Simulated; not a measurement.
Series TcO3X: PBE-D4/def2-SVP single points on relaxed structures, gas phase. Core potentials for Tc, no spin–orbit coupling. Binding counts from free atoms in the multiplicity of their measured ground term, without zero-point energy. Names give formal oxidation states. The structures are stationary points that may keep the symmetry of their start. Remarks come from the PBE and PBE0 runs and from stability tests at other levels; not every state was tested.

Q: Estimate the order by binding per atom (eV), lowest first.
A. TcO3H (singlet)
B. TcO3F (singlet)
C. TcO3Cl (TcClO3) (singlet)
D. TcO3(NH2) (TcNO3H2) (singlet)
E. TcO3Br (TcBrO3) (singlet)

A: D (4.58), A (4.66), E (4.75), C (4.84), B (5.12).

In full:

| species | atoms | state | geometry | HOMO (eV) | LUMO (eV) | gap (eV) | binding per atom (eV) | point group (within 0.1 Å) | remarks |
| --- | --- | --- | --- | --- | --- | --- | --- | --- | --- |
| TcO3Br (TcBrO3) | 5 | singlet | r2SCAN-D4/def2-SVP | -8.24 | -4.68 | 3.57 | 4.75 | C3v | restricted SCF unstable in HF |
| TcO3F | 5 | singlet | r2SCAN-D4/def2-SVP | -8.55 | -4.65 | 3.91 | 5.12 | C3v | restricted SCF unstable in HF |
| TcO3Cl (TcClO3) | 5 | singlet | r2SCAN-D4/def2-SVP | -8.50 | -4.72 | 3.78 | 4.84 | C3v | restricted SCF unstable in HF |
| TcO3H | 5 | singlet | PBE-D4/def2-TZVP | -8.42 | -4.88 | 3.54 | 4.66 | C3v | restricted SCF unstable in HF |
| TcO3(OH) (TcO4H) | 6 | singlet | PBE0-D4/def2-SVP | -8.07 | -4.11 | 3.96 | 4.87 | – | restricted SCF unstable in HF |
| TcO3(NH2) (TcNO3H2) | 7 | singlet | PBE-D4/def2-SVP | -7.25 | -4.20 | 3.05 | 4.58 | – | restricted SCF unstable in HF |
| TcO3(CH3) (CH3O3Tc) | 8 | singlet | B3LYP-D4/def2-SVP | -8.01 | -4.24 | 3.77 | 4.61 | C3v | restricted SCF unstable in HF |

The gap (eV) runs from 3.05 (TcO3(NH2)) to 3.96 (TcO3(OH)).

Run times: 21 of the runs behind this (inputs of 5 to 8 atoms) took 0.4 to 36 s of wall time each (median 2.1 s), on 2 to 4 threads of various Arm Neoverse and Intel Xeon processors. Among them: PBE-D4/def2-SVP single point (7 runs, 5 to 8 atoms), 0.4 to 2 s each on 2 to 4 threads; PBE-D4/def2-TZVP relaxation (5 atoms), 3.8 s on 4 threads; B3LYP-D4/def2-SVP relaxation (8 atoms), 9.5 s on 4 threads; PBE0-D4/def2-SVP relaxation (6 atoms), 26 s on 4 threads. The times give a sense of scale, and aren't a controlled comparison. The hosts were shared with other jobs. The program was a development build.
